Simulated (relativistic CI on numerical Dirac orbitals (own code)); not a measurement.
**Electric-dipole transitions in Hs32+**

Calculated at this level of theory: Dirac-Coulomb-Breit CI, KLI orbitals optimised for each configuration, model QED (radiative potential, 1s self-energy scaled to tabulated hydrogen-like ionisation energies), unscaled Slater integrals (own radial code, finite nucleus).

Configurations in the expansion (outside the closed core [Kr] 4d10): 4f14.5s2.5p6.5d8, 4f14.5s2.5p6.5d7.5f, 4f14.5s2.5p5.5d9, 4f14.5s2.5p6.5d7.6s, 4f14.5s2.5p6.5d7.5g, 4f14.5s2.5p5.5d8.5f, 4f14.5s.5p6.5d9, 4f14.5s2.5p6.5d6.5f.6s, 4f14.5s2.5p6.5d7.6p, 4f14.5s2.5p5.5d8.5g, 4f14.5s.5p6.5d8.5f, 4f14.5s2.5p6.5d6.6s.6p, 4f14.5s2.5p6.5d7.6d, 4f14.5s2.5p5.5d8.6s, 4f14.5s2.5p6.5d7.6f, 4f14.5s2.5p6.5d7.7p, 4f14.5s2.5p5.5d8.6d, 4f13.5s2.5p6.5d9, 4f14.5p6.5d9.5f, 4f14.5s2.5p6.5d6.6s2, 4f14.5s2.5p6.5d5.5f.6s2, 4f14.5s2.5p6.5d5.5g.6s2, 4f14.5s2.5p5.5d6.5f.6s2, 4f14.5p6.5d10, 4f14.5p5.5d10.5f, 4f14.5p6.5d9.6s, 4f14.5p5.5d10.6s, 4f14.5p5.5d9.5f.6s. Double excitations out of closed p, d and f shells are left out; levels of such configurations are missing from the list, as are those of other unlisted configurations, and high levels can miss mixing partners. These lack a partner that the ground configuration has and come out too high: 4f14.5s2.5p5.5d8.5g, 4f14.5s2.5p5.5d8.6d.

```tsv
λ vac (nm)	Lower	Upper	A (s⁻¹)	log gf	S velocity/length
3.6415	4f14.5s2.5p6.5d8 3F_4 [1]	4f14.5s2.5p6.5d7.6p 3F°_4 [301]	1.94e+12	0.54	0.90
4.1298	4f14.5s2.5p6.5d8 3F_4 [1]	4f14.5s2.5p6.5d7.6p 3G°_5 [275]	2.28e+12	0.81	0.80
4.1688	4f14.5s2.5p6.5d8 1G_4 [7]	4f14.5s2.5p6.5d7.6p 1G°_4 [295]	2.61e+12	0.79	0.78
4.1750	4f14.5s2.5p6.5d8 3F_4 [1]	4f14.5s2.5p6.5d7.6p 3F°_4 [271]	1.63e+12	0.58	0.78
4.9274	4f14.5s2.5p6.5d8 3F_3 [4]	4f14.5s2.5p6.5d7.5f 1G°_4 [246]	2.45e+12	0.90	0.75
4.9280	4f14.5s2.5p6.5d8 3F_3 [4]	4f14.5s2.5p6.5d7.5f 3D°_3 [245]	2.14e+12	0.74	0.71
4.9477	4f14.5s2.5p6.5d8 3F_4 [1]	4f14.5s2.5p6.5d7.5f 3G°_5 [173]	6.05e+12	1.39	0.74
4.9495	4f14.5s2.5p6.5d8 1G_4 [7]	4f14.5s2.5p6.5d7.5f 1H°_5 [256]	9.24e+12	1.57	0.76
4.9513	4f14.5s2.5p6.5d8 1D_2 [2]	4f14.5s2.5p6.5d7.5f 1F°_3 [185]	3.65e+12	0.97	0.71
4.9519	4f14.5s2.5p6.5d8 1D_2 [2]	4f14.5s2.5p6.5d7.5f 1D°_2 [184]	6.52e+12	1.08	0.72
4.9565	4f14.5s2.5p6.5d8 3P_1 [6]	4f14.5s2.5p6.5d7.5f 3P°_1 [254]	5.39e+12	0.78	0.72
4.9598	4f14.5s2.5p6.5d8 3P_2 [5]	4f14.5s2.5p6.5d7.5f 3D°_2 [250]	4.79e+12	0.95	0.71
4.9619	4f14.5s2.5p6.5d8 1D_2 [2]	4f14.5s2.5p6.5d7.5f 1F°_3 [182]	4.29e+12	1.04	0.72
4.9648	4f14.5s2.5p6.5d8 1D_2 [2]	4f14.5s2.5p6.5d7.5f 1D°_2 [180]	2.01e+12	0.57	0.73
4.9659	4f14.5s2.5p6.5d8 1S_0 [3]	4f14.5s2.5p6.5d7.5f 1P°_1 [212]	7.13e+12	0.90	0.70
4.9666	4f14.5s2.5p6.5d8 3F_4 [1]	4f14.5s2.5p6.5d7.5f 3D°_3 [166]	7.51e+12	1.29	0.71
4.9696	4f14.5s2.5p6.5d8 3F_4 [1]	4f14.5s2.5p6.5d7.5f 3G°_5 [165]	1.87e+12	0.88	0.75
4.9727	4f14.5s2.5p6.5d8 3F_4 [1]	4f14.5s2.5p6.5d7.5f 3F°_4 [164]	7.61e+12	1.40	0.69
4.9812	4f14.5s2.5p6.5d8 1D_2 [2]	4f14.5s2.5p6.5d7.5f 1P°_1 [175]	7.44e+12	0.92	0.68
4.9832	4f14.5s2.5p6.5d8 3P_1 [6]	4f14.5s2.5p6.5d7.5f 3D°_2 [250]	3.47e+12	0.81	0.71
4.9846	4f14.5s2.5p6.5d8 3P_2 [5]	4f14.5s2.5p6.5d7.5f 3D°_3 [245]	6.54e+12	1.23	0.72
4.9856	4f14.5s2.5p6.5d8 3F_3 [4]	4f14.5s2.5p6.5d7.5f 3F°_3 [238]	3.27e+12	0.93	0.71
4.9979	4f14.5s2.5p6.5d8 3F_3 [4]	4f14.5s2.5p6.5d7.5f 3G°_4 [237]	5.99e+12	1.30	0.73
4.9980	4f14.5s2.5p6.5d8 3F_2 [8]	4f14.5s2.5p6.5d7.5f 3G°_3 [281]	8.90e+12	1.37	0.73
5.0095	4f14.5s2.5p6.5d8 3F_3 [4]	4f14.5s2.5p6.5d7.5f 3D°_2 [236]	4.13e+12	0.89	0.69
5.0172	4f14.5s2.5p6.5d8 1G_4 [7]	4f14.5s2.5p6.5d7.5f 1G°_4 [246]	5.25e+12	1.25	0.66
5.0776	4f14.5s2.5p6.5d8 1G_4 [7]	4f14.5s2.5p6.5d7.5f 3F°_3 [238]	3.05e+12	0.92	0.70
5.0868	4f14.5s2.5p6.5d8 3P_2 [5]	4f14.5s2.5p6.5d7.5f 3D°_1 [235]	4.14e+12	0.68	0.68
5.0903	4f14.5s2.5p6.5d8 1G_4 [7]	4f14.5s2.5p6.5d7.5f 3G°_4 [237]	1.80e+12	0.80	0.64
5.2908	4f14.5s2.5p6.5d8 3F_2 [8]	4f14.5s2.5p6.5d7.5f 3F°_2 [265]	4.66e+12	0.99	0.66
```

Terms are leading LS components. Brackets give the number of a level in order of energy, since labels repeat. The list gives strong lines, with weight on those to low levels, among the lowest 400 of 6996 levels, so that lines to higher ones, which can be the strongest, are missing. Levels whose partners in the same complex of configurations lie outside the list can be far off, and so can their lines. Rates are taken at the computed energies, electric ones in the length gauge. A velocity-to-length ratio far from 1 marks an uncertain rate.

At this charge energies of transitions that change n are usually good to better than 1 %, and those within a shell (Δn = 0) to a few per cent. Terms inside the open d or f shell come out 10 to 20 % too wide with unscaled integrals.

LS names give the leading component of a level, which can be under half, so a name can repeat, a term be missing and a line seem to break the LS rules.

Time and hardware: the calculation behind this took 10 s (wall time) on one thread of Arm Neoverse V1. The host was shared, so the time is rough.
